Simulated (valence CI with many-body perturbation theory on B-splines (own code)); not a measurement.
# Level structure of Ra14+

Calculated by relativistic CI+MBPT: six valence electrons over a frozen Dirac-Fock core [Xe] 4f14, a basis of 7 s, 7 p, 8 d, 6 f, 4 g, 1 h functions for each j, with the one-electron correlation potential Σ1, the two-electron term Σ2, the three-electron term Σ3, Breit, model QED; selected CI, second order for the rest, scaled by the run's own slope (own B-spline code, finite nucleus).

No measured levels were compared; by estimate terms of the open shell hold to 2 to 4 % of their energy, and close levels can change places. Core correlation moves these levels by up to 2700 cm⁻¹, and in measured spectra 5 to 20 % of such shifts remained as error; rates that hang on mixing are uncertain with them. Not all symmetries were solved, so the list stops early. Among the levels kept, up to 740 cm⁻¹ of a level comes from second order outside the variational space, and about a tenth of that is noise between levels of different J, which matters for small intervals. Only levels of the ground parity were solved; by the run's estimate the other parity begins above the list, which can be wrong where configurations are misplaced.

Levels 1 to 7 of 7, with energies above the lowest level, (5d3/2^4 5d5/2^2) J=4. "Leading %" is the weight of the configuration and term that name the level; weights of strongly mixed levels are sums over their largest components and can fall short. In the jj column 3d3/2^4 stands for four electrons in 3d with j = 3/2. Lifetimes count E1, E2, E3, M1 and M2 decay at the calculated energies, and are blank where another channel may lead or the interval is too uncertain; long ones can be off by a factor of two.

```
No.  Configuration  Term  J  E (cm⁻¹)  Leading %  Lifetime  Second component      g              Leading jj
  1            5d⁶    ⁵D  4       0.0         45                 35 % 5d⁶ ³F  1.312  5d3/2^4 5d5/2^2 (90 %)
  2            5d⁶    ³P  2     10554         41     713 s       21 % 5d⁶ ⁵D  1.324  5d3/2^4 5d5/2^2 (91 %)
  3            5d⁶    ³P  0     31263         43    7.52 s       31 % 5d⁶ ⁵D         5d3/2^4 5d5/2^2 (75 %)
  4            5d⁶    ⁵D  3     40404         73    534 μs       16 % 5d⁶ ³F  1.405  5d3/2^3 5d5/2^3 (91 %)
  5            5d⁶    ⁵D  4     46649         36    472 μs       23 % 5d⁶ ³H  1.149  5d3/2^3 5d5/2^3 (89 %)
  6            5d⁶    ⁵D  1     47228         58    529 μs       27 % 5d⁶ ³P  1.358  5d3/2^3 5d5/2^3 (92 %)
  7            5d⁶    ³G  5     58360         58   2.06 ms       41 % 5d⁶ ³H  1.130  5d3/2^3 5d5/2^3 (99 %)
```

The ionisation energy to 5d⁵ ⁴P5/2 of the next ion comes out as 300.13 eV (NIST: 299 ± 3 eV (theoretical)). All 7 levels together are meant to be complete up to 59481 cm⁻¹.

Cost: the run behind this needed 45 min of wall time on one thread of Intel Xeon at 2.3 GHz. The host was shared, so the time is rough.
